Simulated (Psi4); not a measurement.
C$_{2}$H$_{5}$O$_{2}$ (SMILES CC(O)=[OH+]), charge +1, singlet, geometry from GFN2-xTB, with bond 7-1 at 3.0 times its length.

Psi4 was given this input:
```
memory 2 GB

molecule mol {
1 1
  C    -1.395710    0.143204    0.067479
  C     0.059458   -0.014833   -0.018194
  O     0.548486   -0.533557   -1.063888
  O     0.867484    0.348758    0.912558
  H    -1.659795    1.202130    0.137547
  H    -1.879424   -0.282290   -0.809453
  H    -2.573562   -1.291683    2.768600
  H     1.524551   -0.625261   -1.099834
  H     0.492742    0.748688    1.718822
}

set basis def2-sv(p)
set reference rhf
set stability_analysis check
set scf_type pk

energy('scf')
print_variables()
```

Task: Give the nuclear repulsion energy at the level HF/def2-SV(P) in Psi4.

Result: 126.8979 Eh

Task: Estimate the number of basis functions that HF/def2-SV(P) returns for this input.

Result: 66

Task: Estimate the total energy that HF/def2-SV(P) returns for this input.

Result: -227.6382 Eh
